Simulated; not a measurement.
`[I][GaH][CH]1CO1` + `CF` → `F[CH2][GaH][I]` + `C1CO1` at 500 K and 1 bar (formal exchange of groups at a Ga–C bond).

Program: an electronic-structure code. Geometries: PBE0-D4/def2-TZVP. ΔE: electronic, gas phase. CCSD(T)/CBS is the MP2 limit (def2-TZVPP, def2-QZVPP) plus CCSD(T) − MP2 in def2-TZVPP, frozen cores. This one scheme is used for every species. def2 core potentials past Kr. For Ga, I outer-core shells are correlated without core-valence functions, which leaves a few kJ/mol of doubt a bond. Scalar relativity is left out up to krypton. Each species was taken in one conformer, which may not be the lowest.

```tsv
species	CCSD(T)/CBS energy (Eh)	H − E (kJ/mol)	S (J/(mol·K))
`[I][GaH][CH]1CO1`	-2375.05627	187.7	428.6
`CF`	-139.63461	122.2	244.8
`F[CH2][GaH][I]`	-2361.05915	134.5	406.7
`C1CO1`	-153.62649	174.4	272.6
```

H − E and S are ideal-gas, rigid-rotor, harmonic terms from PBE0-D4/def2-TZVP, for one conformer and one mirror image of each species. 1 Eh = 2625.50 kJ/mol, R = 8.31446 J/(mol·K).

Q: By hand: ΔE, ΔH, ΔS and ΔG.

A: ΔE = (-2361.05915) + (-153.62649) − (-2375.05627) − (-139.63461) = 0.00524 Eh = 13.8 kJ/mol. Δ(H − E) = 134.5 + 174.4 − 187.7 − 122.2 = -1.0, so ΔH = 12.8 kJ/mol. ΔS = 406.7 + 272.6 − 428.6 − 244.8 = 5.9 J/(mol·K). ΔG = 12.8 − 500 × (5.9)/1000 = 9.9 kJ/mol.

Q: By hand: the equilibrium constant, and the temperature at which ΔG would vanish if ΔH and ΔS stayed fixed.

A: log₁₀ K = −ΔG/(RT ln 10) = -1.0. ΔG = 0 at ΔH/ΔS = 2169 K, though so small a ΔS makes that figure unsure.

The number of gas molecules stays the same, so ΔS is small and ΔH decides. A doubt of 5 kJ/mol in ΔE shifts log₁₀ K by 0.5 here. Other conformers and mirror images would add mixing entropy, several J/(mol·K) or more a flexible species. Modes under 60 cm⁻¹, often nearly free rotors, make the harmonic entropy too high. These are equilibria of isolated gas molecules and say nothing of rates. Largest T1 diagnostic: 0.012 (customary marks: 0.02 for closed shells, 0.045 for open ones).

Wall-clock times of runs on species here (5 to 9 atoms): PBE0-D4/def2-TZVPP single point (4 runs), 0.55 to 4.4 s each on 2 to 4 threads; MP2/def2-QZVPP single point (3 runs), 7 to 28 s each on 2 to 4 threads; CCSD(T)/def2-QZVPP single point, 16 s on 2 threads; PBE0-D4/def2-TZVP relaxation (4 runs), 4.2 s to 1.8 min each on 2 to 4 threads; PBE0-D4/def2-TZVP vibrational analysis (4 runs), 7.5 s to 3.2 min each on 2 to 4 threads; CCSD(T)/def2-TZVPP single point (4 runs), 1.5 s to 6.7 min each on 2 to 4 threads. The processor was Arm Neoverse V1 (where recorded). Some hosts were shared, so the times are rough. The program was a development build.
